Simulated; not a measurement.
Effect of the nuclear size on the nobelium ion No+, [Rn] 5f14 7s1. All-electron calculation, Dirac Kohn-Sham, PBE, spin-unpolarised, spherical densities, finite nucleus; Fermi nuclear charge, rms radius 5.9 fm. Program: a radial shooting solver on a logarithmic mesh with Libxc functionals. The rms radius is varied about that value; shifts are against it.

| rms radius (fm) | total energy shift (eV) | density at nucleus (e/bohr^3) | 1s1/2 shift (meV) | 2s1/2 shift (meV) | 5p1/2 shift (meV) | 6s1/2 shift (meV) | 6p1/2 shift (meV) | 7s1/2 shift (meV) | 7p1/2 (empty) shift (meV) |
|---|---|---|---|---|---|---|---|---|---|
| 5.0023 | -277 | 1.634e+07 | -103000 | -19500 | -38.9 | -70.6 | -4.14 | -5.63 | 0.717 |
| 5.5804 | -99.9 | 1.509e+07 | -37300 | -7040 | -14.1 | -25.4 | -1.50 | -2.03 | 0.258 |
| 5.8989 | 0 | 1.449e+07 | 0.000 | 0.000 | 0.000 | 0.000 | 0.000 | 0.000 | 0.000 |
| 6.129 | 73.1 | 1.409e+07 | 27300 | 5150 | 10.3 | 18.6 | 1.10 | 1.48 | -0.188 |
| 6.5891 | 222 | 1.337e+07 | 82700 | 15600 | 31.4 | 56.3 | 3.35 | 4.49 | -0.570 |

Slopes of the eigenvalues against <r^2> in GHz/fm^2, as finite differences over the two radii next to the reference (eigenvalue slopes, not the field-shift constants of lines): 1s1/2 2430000, 2s1/2 459000, 5p1/2 918, 6s1/2 1660, 6p1/2 97.8, 7s1/2 132, 7p1/2 (empty) -16.8.

Timing: 5 timed runs behind this needed 0.17 s of wall time each, on one thread (processor not recorded).
